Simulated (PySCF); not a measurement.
Isomers of C2H10N2Si. Method used: PySCF, PBE0-D3(BJ)/def2-SVP geometry optimisation, gas phase. One conformer each; no zero-point energy, no entropy. No frequencies were run at this level. Point groups hold within 0.08 Å.

Task: Order them by energy at this level, lowest first, and give relative energies in kcal/mol.
A. SiH2(NHMe)2 (`[SiH2](NC)NC`)
B. `[CH3:1][CH2:2][NH:3][SiH2:4][NH2:5]` with C1–C2–N3–Si4 -92°, C2–N3–Si4–N5 -151°, N3–Si4–N5–H -151° and 61°
C. `[CH3:1][CH2:2][SiH:3]([NH2:4])[NH2:5]` with C1–C2–Si3–N4 -57°, C2–Si3–N4–H 91° and -60°, C2–Si3–N5–H -36° and 180°
D. Si(NH2)2Me2, `C[Si](C)(N)N`
E. `[CH3:1][N:2]([CH3:3])[SiH2:4][NH2:5]` with C1–N2–Si4–N5 148°, N2–Si4–N5–H -63° and 144°

Result: D (0.0), C (11.1), B (24.1), E (30.5), A (33.0).

Neighbours under 2.5 kcal/mol apart (CN(C)[SiH2]N and [H][Si]([H])(NC)NC) can change places with a better method, another conformer or zero-point energy.

| SMILES | E (Eh) | E rel (kcal/mol) | dipole (D) | point group | A, B, C (MHz) |
| --- | --- | --- | --- | --- | --- |
| C[Si](C)(N)N | -480.73741 | 0.0 | 1.28 | – | 3489, 3292, 3115 |
| CC[SiH](N)N | -480.71967 | 11.1 | 0.59 | C1 | 5554, 2645, 1990 |
| CCN[SiH2]N | -480.69895 | 24.1 | 1.05 | C1 | 11940, 1698, 1617 |
| CN(C)[SiH2]N | -480.68881 | 30.5 | 1.06 | C1 | 6414, 2653, 2100 |
| [H][Si]([H])(NC)NC | -480.68485 | 33.0 | 1.12 | C1 | 7323, 2142, 1807 |

Cost: 5 timed runs behind this (PBE0-D3(BJ)/def2-SVP geometry optimisation; inputs of 15 atoms) took 33 s to 2 min of wall time each (median 70 s), on one thread of AMD EPYC 9R45 or Arm Neoverse N1 (where recorded). Some hosts were shared, so the times are rough.
